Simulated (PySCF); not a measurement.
FS, charge -1, singlet, at a GFN2-xTB geometry (a state made from the parent by changing its charge). Base run: HF/def2-SV(P) run with PySCF.

Input for PySCF:
```python
from pyscf import gto, scf

mol = gto.Mole()
mol.atom = '''
    F    -0.00000000   -0.00000000   -1.11677952
    S     0.00000000    0.00000000    0.62818848
'''
mol.basis = 'def2-sv(p)'
mol.charge = -1
mol.verbose = 4
mol.build()

mf = scf.RHF(mol)
mf.kernel()
```

Each row names what was changed in the base input (with any setting that the change needs).

```json
[
 {"change": "base", "E (Eh)": "-496.71935", "HOMO (eV)": "-1.94", "HOMO-LUMO gap (eV)": "13.07", "core-seconds (rough)": "0.3"},
 {"change": "functional = scan", "E (Eh)": "-497.80438", "HOMO (eV)": "2.48", "HOMO-LUMO gap (eV)": "3.22", "core-seconds (rough)": "1"},
 {"change": "functional = r2scan", "E (Eh)": "-497.73033", "HOMO (eV)": "2.50", "HOMO-LUMO gap (eV)": "3.21", "core-seconds (rough)": "2"},
 {"change": "functional = wb97m_v", "E (Eh)": "-497.75538", "HOMO (eV)": "-0.75", "HOMO-LUMO gap (eV)": "10.06", "core-seconds (rough)": "20"},
 {"change": "functional = b97-1", "E (Eh)": "-497.73327", "HOMO (eV)": "1.78", "HOMO-LUMO gap (eV)": "4.94", "core-seconds (rough)": "1"},
 {"change": "functional = m06", "E (Eh)": "-497.75546", "HOMO (eV)": "1.60", "HOMO-LUMO gap (eV)": "5.22", "core-seconds (rough)": "1"},
 {"change": "functional = lda,vwn", "E (Eh)": "-495.79578", "HOMO (eV)": "2.89", "HOMO-LUMO gap (eV)": "2.64", "core-seconds (rough)": "0.7"},
 {"change": "functional = o3lyp", "E (Eh)": "-497.75990", "HOMO (eV)": "2.27", "HOMO-LUMO gap (eV)": "4.01", "core-seconds (rough)": "1"},
 {"change": "functional = blyp", "E (Eh)": "-497.78696", "HOMO (eV)": "3.21", "HOMO-LUMO gap (eV)": "2.79", "core-seconds (rough)": "1"},
 {"change": "functional = b3lyp", "E (Eh)": "-497.81684", "HOMO (eV)": "1.82", "HOMO-LUMO gap (eV)": "4.85", "core-seconds (rough)": "1"},
 {"change": "functional = m062x", "E (Eh)": "-497.75366", "HOMO (eV)": "0.17", "HOMO-LUMO gap (eV)": "7.87", "core-seconds (rough)": "1"},
 {"change": "functional = x3lyp", "E (Eh)": "-497.74065", "HOMO (eV)": "1.77", "HOMO-LUMO gap (eV)": "5.03", "core-seconds (rough)": "1"},
 {"change": "functional = tpss", "E (Eh)": "-497.82958", "HOMO (eV)": "2.71", "HOMO-LUMO gap (eV)": "3.05", "core-seconds (rough)": "2"}
]
```

Absolute energies of different levels of theory aren't comparable as measures of quality.
